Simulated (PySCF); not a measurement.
## Spin states and ions at one geometry of [Ra(H2O)]2+

PySCF 2.14.0, RKS BP86, Ra CRENBL with ECP78, O def2-SVP, H def2-SVP; non-relativistic Hamiltonian with scalar-relativistic core potentials where named; density fitting; no spin-orbit coupling; singlets restricted, open shells unrestricted. The geometry is relaxed for charge +2, singlet, vacuum:

```xyz
4

Ra    0.0000    0.0000   -0.1132
O     0.0000    0.0000    2.5653
H     0.7691    0.0000    3.1815
H    -0.7691    0.0000    3.1815
```

Energies count from the relaxed state; an electron taken off or put on is at rest in vacuum. Charges and spins are Mulliken's.

Question: Order these states by energy, lowest first.
A. charge +2, singlet, vacuum
B. charge +3, doublet, vacuum
C. charge +2, triplet, vacuum
D. charge +1, doublet, vacuum

Answer: D (-9.25 eV), A (0.00 eV), C (8.30 eV), B (22.85 eV).

Question: How do charge and spin on the first atom follow?

Answer: 
```json
{"state": "charge +2, singlet, vacuum", "spin squared": "0.00", "charge on Ra1 (e)": "1.82", "spin on Ra1 (e)": "0.00", "dipole about the centre of mass (D)": "2.53"}
{"state": "charge +2, triplet, vacuum", "spin squared": "2.00", "charge on Ra1 (e)": "1.32", "spin on Ra1 (e)": "0.62", "dipole about the centre of mass (D)": "5.29"}
{"state": "charge +3, doublet, vacuum", "spin squared": "0.75", "charge on Ra1 (e)": "1.96", "spin on Ra1 (e)": "0.00", "dipole about the centre of mass (D)": "13.02"}
{"state": "charge +1, doublet, vacuum", "spin squared": "0.75", "charge on Ra1 (e)": "0.85", "spin on Ra1 (e)": "0.99", "dipole about the centre of mass (D)": "3.07"}
```

With an electron taken off (doublet) the charges change, summed by element, by Ra +0.14 e, O +0.62 e, H +0.23 e. The vertical ionisation energy is 22.85 eV, against −ε(HOMO) = 17.36 eV of the relaxed state. The level lies 5.5 eV too high, as is usual for semilocal functionals and global hybrids, which keep a self-interaction error.

With an electron put on (doublet) the charges change, summed by element, by Ra -0.96 e, O +0.03 e, H -0.07 e. The vertical electron affinity is 9.25 eV, against −ε(LUMO) = 11.15 eV of the relaxed state.

Open shells may have lower solutions than those found.

Timing: 5 timed runs behind this (inputs of 4 atoms) took 0.8 to 7 s of wall time each (median 1.4 s), on 2 threads of Intel Xeon Platinum 8375C (Ice Lake). The hosts were shared with other jobs, which can slow a run.
